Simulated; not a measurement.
Values are calculated unless marked as measured or tabulated.
Problem. These are the eigenvalues of the occupied orbitals of an atom or ion with whole-number occupations (eV). Level of theory: scalar-relativistic Kohn-Sham, LDA (Slater exchange, VWN5 correlation), spin-polarised, spherical densities, finite nucleus; Fermi nuclear charge, rms radius of each element as measured or else 0.836 A^(1/3) + 0.57 fm (a radial shooting solver on a logarithmic mesh with Libxc functionals).

1s up: -131795.4
1s down: -131795.1
2s up: -27633.48
2s down: -27628.67
2p up: -23202.72
2p down: -23198.42
3s up: -9333.279
3s down: -9329.906
3p up: -8104.696
3p down: -8101.035
3d up: -7135.502
3d down: -7130.923
4s up: -4360.493
4s down: -4348.826
4p up: -3910.558
4p down: -3899.089
4d up: -3525.799

Which element is it, and in what charge state? The configuration may be excited. Open shells, if any, are filled with parallel spins first.

Solution. Z = 96, curium, charge +57: Cm57+ in [Kr] 4d3. The list shows which subshells hold electrons but not how many an open one holds; the 1s level, -4843.4 hartree, gives Z - s = 98.4 by -(Z - s)^2/2, which with screening and relativity narrows Z to a few neighbours, and the depths of the outer levels then fix element, charge and occupations together.

Run time: the calculation behind this took 0.19 s of wall time on one thread (processor not recorded).
